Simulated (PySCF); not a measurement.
# A survey of 19F NMR shifts

Method: shieldings: GIAO PBE0/pcSseg-1, GFN2-xTB structure, in PySCF 2.14.0 with density-fitted response routines (non-relativistic Hamiltonian, one averaged value for each set of equivalent atoms, no solvent, a single conformation).

Shieldings were converted by a linear fit to measured shifts: 19F (scatter 6.0 ppm rms, 7.0 ppm with the 5 outliers that the fit left out vs CFCl3, solution or neat liquid, with a term for F on sp3 carbon). Occasional misses reach two or three times the rms, and more in compound classes unlike the fitted ones.

Problem. Give the 19F shifts of `C/C=C1\[SiH2][C@@H](CCl)[C@H]1F`, `C=C(Cl)[C@@H]1C[C@@H](F)C[SiH2]1`, `C#CC[C@@H](CC(F)F)N[SiH3]`, `N#C/C=C1C=C/C(=C/F)[SiH2]\1`.

Solution. 
| compound | environment | δ (ppm) |
| --- | --- | --- |
| C/C=C1\[SiH2][C@@H](CCl)[C@H]1F | fluorine on an sp3 carbon | -173.4 |
| C=C(Cl)[C@@H]1C[C@@H](F)C[SiH2]1 | fluorine on an sp3 carbon | -167.2 |
| [CH:1]#[C:2][CH2:3][C@@H:4]([CH2:5][CH:6]([F:7])[F:8])[NH:9][SiH3:10] | F7: fluorine of a CF2 group | -121.8 |
| [CH:1]#[C:2][CH2:3][C@@H:4]([CH2:5][CH:6]([F:7])[F:8])[NH:9][SiH3:10] | F8: fluorine of a CF2 group | -122.3 |
| N#C/C=C1C=C/C(=C/F)[SiH2]\1 | vinylic fluorine | -90.2 |

Time and hardware: 4 timed runs behind this (PBE0/pcSseg-1 NMR shielding; inputs of 16 to 21 atoms) took 51 s to 2 min of wall time each, on one thread of Arm Neoverse N1 or Arm Neoverse V1. The hosts were shared, so the times are rough.
